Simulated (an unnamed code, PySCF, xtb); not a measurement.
Gas-phase reaction R1 → 2 P1, each structure at its B3LYP-D3(BJ)/def2-SVP stationary point, reached from a drawn start (curvature not checked).
R1, C4F8 (SMILES FC1(F)C(F)(F)C(F)(F)C1(F)F) (charge 0, multiplicity 1):
```tsv
atom	x (Å)	y (Å)	z (Å)
F	0.8515	-1.6084	-1.1787
C	0.0080	-1.0701	-0.2952
F	-0.8247	-1.9968	0.1843
C	0.7167	-0.2205	0.8186
F	2.0454	-0.1772	0.6975
F	0.3692	-0.5656	2.0604
C	-0.0079	1.0701	0.2952
F	-0.8514	1.6085	1.1787
F	0.8247	1.9968	-0.1843
C	-0.7167	0.2205	-0.8186
F	-2.0454	0.1772	-0.6974
F	-0.3692	0.5656	-2.0604
```
P1: C2F4 (SMILES FC(F)=C(F)F), charge 0, multiplicity 1.

| level | reaction energy (kcal/mol) |
|---|---|
| GFN2-xTB | 30.49 |
| HF/cc-pVQZ | 48.63 |
| PBE/def2-TZVPP | 42.49 |
| PBE-D4/def2-TZVPP | 45.78 |
| BLYP/def2-TZVPP | 31.15 |
| BLYP-D4/def2-TZVPP | 38.10 |
| r2SCAN/def2-TZVPP | 50.90 |
| B3LYP-D4/def2-TZVPP | 44.45 |
| PBE0/def2-TZVPP | 49.81 |
| PBE0-D3(BJ)/def2-TZVPP | 52.12 |
| PBE0-D4/def2-TZVPP | 52.64 |
| wB97X-V/def2-TZVPP | 57.47 |
| SCS-MP2/cc-pVDZ | 50.86 |
| CCSD(T)/cc-pVDZ | 50.47 |

P less R. No zero-point or thermal terms. The ring of R1 is planar in this structure; the real molecule is slightly puckered.

Cores are frozen in the correlated methods.

Codes used: the unnamed code with Gaussian orbitals; PySCF for the D3/D4 terms; xtb for the GFN methods. All values are computed, each at the level named.
